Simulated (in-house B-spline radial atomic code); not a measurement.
## Ionising Ac LVII (Ac56+) with different functionals

Computed with an all-electron radial atomic-structure program (B-spline basis): scalar-relativistic (spin-free X2C) Hamiltonian, Fermi nucleus of rms radius 5.66974 fm, spin-polarised at highest spin, spherical fractional occupations for the functionals. The ionisation energy is the difference of two self-consistent energies, [Ar] 3d10 4s2 4p3 → [Ar] 3d10 4s2 4p2, without Breit or QED terms; ε is the level of the shell that loses the electron (its least bound occupied spin orbital). There is no spin-orbit coupling in this Hamiltonian.

Hybrids are left out here: with spherical fractional occupations of an open shell their exact exchange keeps a self-interaction that integer-occupation calculations don't have.

```csv
method,rung,ΔSCF (eV),-ε(4p) (eV)
LDA PW92,LDA,3571.2,3535.2
PBEsol,GGA,3571.2,3535.5
r2SCAN,meta-GGA,?,?
SCAN,meta-GGA,?,?
```

Q: What does SCAN give?

A: ΔSCF 3574.1 eV, and -ε(4p) = 3539.3 eV.

Q: What does r2SCAN give?

A: ΔSCF 3573.8 eV, and -ε(4p) = 3538.8 eV.

Q: How do they compare with the NIST value?

A: NIST lists 3479 eV ± 5 (tabulated theory, ground level to ground level). Errors run from +92.2 to +95.1 eV. The correlated functionals all miss on the same side by more than they spread, so the cause is common to them (spin-orbit coupling, Breit-QED terms, multiplet and fine-structure energies, or a listed next ion that isn't the cheapest removal here) and closeness doesn't rank the functionals.

Run times: 4 timed runs behind this needed 0.13 to 0.29 s of wall time each, on one thread (processor not recorded).
